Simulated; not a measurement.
Z-matrix (Å, degrees):
```
Si
Si 1 2.329
C 1 1.817 2 119.0
Se 1 2.267 2 116.2 3 -63.3
H 1 1.485 2 117.3 3 152.0
H 2 1.488 1 110.5 3 -96.2
H 2 1.487 1 109.6 3 143.9
H 2 1.484 1 107.9 3 24.0
C 3 1.321 1 152.4 2 76.2
H 9 1.086 3 120.0 1 0.5
H 9 1.085 3 122.7 1 -179.7
```

Charge 0, multiplicity 1.

Q: List the PBE0/def2-TZVPP orbital energies in eV. (Estimate.)

A: The calculation gave: Occupied: -12361.44, -1803.34, -1802.81, -1584.23, -1421.25, -1421.23, -1421.19, -279.29, -278.40, -214.64, -158.20, -158.13, -157.97, -145.63, -145.19, -100.34, -100.27, -100.25, -99.85, -99.83, -99.83, -58.21, -58.20, -58.06, -58.00, -57.98, -22.23, -19.68, -15.91, -15.06, -13.77, -12.38, -11.73, -10.33, -10.20, -9.86, -8.60, -8.11, -7.86, -6.40. Lowest empty: -1.18, -0.72, -0.17, 0.09, 0.82, 1.15, 1.18, 2.14.
